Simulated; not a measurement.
Reaction (cleavage of the Ge–Al bond): `[GeH3][Al]1[CH2][SiH2]1` + `C=C(N)O` → `C=C(N)[O][GeH3]` + `[CH2]1[AlH][SiH2]1`

Computed with an electronic-structure code on PBE0-D4/def2-TZVP structures; ΔE is electronic, products minus reactants. CBS: MP2 limit from def2 TZ/QZ plus the TZ coupled-cluster correction, frozen cores. DFT in def2-TZVPP. For Ge outer-core shells are correlated without core-valence functions, which leaves a few kJ/mol of doubt a bond. Scalar relativity is left out up to krypton. Each species was taken in one conformer, which may not be the lowest.

| level | ΔE (kJ/mol) |
| --- | --- |
| PBE0-D4 | 31.9 |
| B2PLYP | 16.4 |
| PBE | 37.4 |
| r2SCAN | 26.5 |
| CCSD/def2-TZVPP | 14.0 |
| CCSD(T)/def2-TZVPP | 14.3 |
| HF/def2-QZVPP | 3.5 |
| MP2/CBS(def2) | 15.3 |

(1) What does CCSD(T)/CBS give? (Estimate.)

Largest T1 diagnostic among the species: 0.013.

Results:

(1) The program gave: +18.9 kJ/mol. The listed levels differ from it by 13.0, -2.5, 18.5, 7.6, -4.9, -4.6, -15.4, -3.6 kJ/mol.

The D4 term adds −6.3 kJ/mol with B3LYP and −3.2 kJ/mol with PBE0; it sums over pairs of atoms, weighted by their polarisabilities, and B3LYP, whose exchange is more repulsive, gets the larger term. In def2-TZVPP, CCSD(T) changes the Hartree–Fock value by +9.7 kJ/mol (the triples alone add +0.2 kJ/mol) and MP2 changes it by +6.2 kJ/mol.

B3LYP here is the variant with VWN-RPA as its local correlation; programs differ in this.

CCSD(T)/CBS has its own doubt, a few kJ/mol and more with outer-core shells, so smaller differences from it don't rank the levels.

Wall-clock times of runs on species here (8 to 12 atoms): PBE0-D4/def2-TZVPP single point (4 runs), 2.2 to 4.5 s each on 2 to 4 threads; MP2/def2-QZVPP single point (4 runs), 14 to 39 s each on 2 to 4 threads; PBE0-D4/def2-TZVP vibrational analysis (2 runs), 74 s to 2.6 min each on 2 threads; CCSD(T)/def2-TZVPP single point (4 runs), 21 s to 7.1 min each on 2 to 4 threads. They ran on Arm Neoverse N1 or Arm Neoverse V1. The hosts were shared with other jobs. The program was a development build.
